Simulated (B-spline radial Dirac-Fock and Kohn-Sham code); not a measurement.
# Electron momentum distribution of No⁸⁵⁺: Compton profiles

System: nobelium as No⁸⁵⁺, configuration [Ne] 3s2 3p5.

These are calculated numbers from a B-spline atomic structure program; the model is the impulse approximation on configuration-average Dirac-Fock orbitals. pz is in atomic units of momentum; subshell profiles are per electron, for a selection of subshells; open shells are spread over both j values by their weights.

| pz | J total | J 1s1/2 | J 2p1/2 | J 3p1/2 | J 3p3/2 |
| --- | --- | --- | --- | --- | --- |
| 0 | 0.3684 | 0.00624 | 0.0106 | 0.0268 | 0.0301 |
| 1.1 | 0.3671 | 0.00624 | 0.0106 | 0.0268 | 0.0301 |
| 1.6 | 0.3657 | 0.00624 | 0.0106 | 0.0268 | 0.0301 |
| 2.3 | 0.3628 | 0.00623 | 0.0106 | 0.0267 | 0.0301 |
| 3.3 | 0.3569 | 0.00623 | 0.0106 | 0.0267 | 0.0300 |
| 4.6 | 0.3461 | 0.00621 | 0.0106 | 0.0265 | 0.0297 |
| 6.6 | 0.3233 | 0.00619 | 0.0106 | 0.0258 | 0.0284 |
| 9.3 | 0.2834 | 0.00613 | 0.0105 | 0.0236 | 0.0249 |
| 13 | 0.2229 | 0.00603 | 0.0104 | 0.0184 | 0.0175 |
| 19 | 0.1449 | 0.00581 | 0.00985 | 0.00898 | 0.00669 |
| 26 | 0.09731 | 0.00547 | 0.00869 | 0.00279 | 0.00208 |
| 38 | 0.05737 | 0.00475 | 0.00605 | 0.00111 | 0.00160 |
| 53 | 0.02952 | 0.00379 | 0.00328 | 0.000949 | 0.000926 |
| 75 | 0.01272 | 0.00256 | 0.00123 | 0.000426 | 0.000251 |

J(0) = 0.3684. The 3p3/2 subshell gives the largest part, 27 %.

Mean momentum ⟨p⟩ by subshell (a.u.): 1s1/2 138, 2s1/2 49.5, 2p1/2 63.3, 2p3/2 47.3, 3s1/2 25.7, 3p1/2 30.3, 3p3/2 25.6.
